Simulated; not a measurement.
Reaction (cleavage of the Al–B bond): `[BH2][AlH][CH2][SiH3]` + `[SiH3]S` → `[SiH3][CH2][AlH][S][SiH3]` + BH₃

Gas-phase electronic energies from the program, PBE0-D4/def2-TZVP geometries. CCSD(T)/CBS is the MP2 limit (def2-TZVPP, def2-QZVPP) plus CCSD(T) − MP2 in def2-TZVPP, frozen cores. This one scheme is used for every species. DFT in def2-TZVPP. B3LYP here is the variant with VWN-RPA as its local correlation; programs differ in this. HSE06 is defined as in plane-wave codes. One conformer a species, not always the lowest.

`[BH2][AlH][CH2][SiH3]`:

Z-matrix (Å, degrees):
```
C
Al 1 1.959
Si 1 1.865 2 113.2
H 1 1.096 2 110.5 3 -120.9
H 1 1.096 2 109.1 3 120.4
B 2 2.119 1 121.6 3 87.8
H 2 1.596 1 117.6 3 -91.0
H 3 1.490 1 110.5 2 56.0
H 3 1.489 1 112.9 2 176.8
H 3 1.490 1 110.2 2 -62.5
H 6 1.201 2 122.8 1 -88.7
H 6 1.201 2 123.1 1 91.6
```

`[SiH3]S`:

Z-matrix (Å, degrees):
```
Si
S 1 2.137
H 1 1.485 2 111.6
H 1 1.485 2 111.6 3 -122.0
H 1 1.482 2 104.8 3 119.0
H 2 1.344 1 94.7 3 60.9
```

`[SiH3][CH2][AlH][S][SiH3]`:

Z-matrix (Å, degrees):
```
Si
C 1 1.867
H 1 1.488 2 112.6
H 1 1.488 2 110.1 3 -120.9
H 1 1.490 2 110.1 3 120.6
Al 2 1.943 1 113.5 3 -174.7
H 2 1.096 1 108.7 3 -54.7
H 2 1.095 1 108.1 3 62.3
S 6 2.185 2 123.5 1 -76.2
H 6 1.580 2 122.6 1 102.5
Si 9 2.135 6 104.3 2 -1.0
H 11 1.484 9 110.8 6 93.9
H 11 1.484 9 107.2 6 -147.1
H 11 1.485 9 111.8 6 -27.8
```

BH₃:

Z-matrix (Å, degrees):
```
B
H 1 1.193
H 1 1.193 2 120.0
H 1 1.193 2 120.0 3 180.0
```

| level | ΔE (kJ/mol) | difference from CCSD(T)/CBS |
| --- | --- | --- |
| LDA (SPW92) | -144.0 | 15.1 |
| PBE-D4 | -147.1 | 12.0 |
| revPBE-D4 | -149.1 | 10.0 |
| BLYP-D4 | -154.0 | 5.1 |
| r2SCAN-D4 | -156.8 | 2.3 |
| B97M-V | -154.7 | 4.4 |
| PBE0-D4 | -152.9 | 6.2 |
| B3LYP-D4 | -157.9 | 1.2 |
| r2SCANh-D4 | -158.3 | 0.8 |
| r2SCAN0-D4 | -160.0 | -0.9 |
| HSE06-D4 | -152.8 | 6.3 |
| CAM-B3LYP-D4 | -156.0 | 3.1 |
| ωB97X-V | -153.8 | 5.3 |
| ωB97M-V | -158.5 | 0.6 |
| B2PLYP | -154.4 | 4.7 |
| PBE-QIDH | -158.4 | 0.7 |
| PBE | -138.2 | 20.9 |
| revPBE | -133.2 | 25.9 |
| r2SCAN | -154.2 | 4.9 |
| B3LYP | -143.7 | 15.4 |
| r2SCANh | -155.3 | 3.8 |
| r2SCAN0 | -156.8 | 2.3 |
| HSE06 | -144.8 | 14.3 |
| BHLYP | -151.6 | 7.5 |
| CAM-B3LYP | -147.1 | 12.0 |
| LC-ωPBE | -146.7 | 12.4 |
| RPA@PBE/def2-TZVPP | -150.1 | 9.0 |
| HF/def2-SVP | -154.2 | 4.9 |
| MP2/def2-SVP | -164.7 | -5.6 |
| CCSD/def2-SVP | -150.7 | 8.4 |
| CCSD(T)/def2-SVP | -152.4 | 6.7 |
| HF/def2-TZVPP | -154.0 | 5.1 |
| SCS-MP2/def2-TZVPP | -163.4 | -4.3 |
| CCSD/def2-TZVPP | -153.0 | 6.1 |
| CCSD(T)/def2-TZVPP | -155.8 | 3.3 |
| HF/def2-QZVPP | -153.5 | 5.6 |
| MP2/def2-QZVPP | -171.8 | -12.7 |
| SCS-MP2/def2-QZVPP | -165.1 | -6.0 |
| MP2/CBS(def2) | -173.3 | -14.2 |
| CCSD/CBS(def2) | -156.2 | 2.9 |
| CCSD(T)/CBS | -159.1 | 0 |

(1) What do rigid-rotor, harmonic-oscillator terms from PBE0-D4/def2-TZVP frequencies (298.15 K, 1 bar) make of the CCSD(T)/CBS value? (Best estimate.)

Largest T1 diagnostic among the species: 0.011.

Results:

(1) The calculation gave: ΔZPE = +3.0 kJ/mol, ΔH = -154.8 kJ/mol, ΔS = -39 J/(mol·K), ΔG = -143.3 kJ/mol. Modes under 50 cm⁻¹ make the entropy rough.

Leaving LDA and LC-ωPBE aside and taking each functional with its dispersion term where it has one, the values, not all of them listed here, spread over 18.1 kJ/mol, from BHLYP-D4 to PBE-D4. LDA lies −5.8 kJ/mol from PBE without D4. The D4 term adds −14.2 kJ/mol with B3LYP and −8.2 kJ/mol with PBE0; it sums over pairs of atoms, weighted by their polarisabilities, and B3LYP, whose exchange is more repulsive, gets the larger term.

CCSD(T)/CBS has its own doubt, a few kJ/mol and more with outer-core shells, so smaller differences from it don't rank the levels.

Wall times of runs on species here (4 to 14 atoms): HSE06-D4/def2-TZVPP single point (2 runs), 0.45 to 1.8 s each on 2 threads; PBE-D4/def2-TZVPP single point (4 runs), 0.65 to 4.8 s each on 2 to 4 threads; CCSD(T)/def2-QZVPP single point, 4.6 s on 2 threads; r2SCANh-D4/def2-TZVPP single point (4 runs), 0.75 to 12 s each on 2 to 4 threads; wB97M-V/def2-TZVPP single point (4 runs), 1.5 to 24 s each on 2 to 4 threads; CCSD(T)/def2-TZVPP single point (4 runs), 0.85 s to 20 min each on 2 to 4 threads. They ran on Arm Neoverse V1 or Arm Neoverse V2 (where recorded). Some hosts were shared, so the times are rough. The program was a development build.
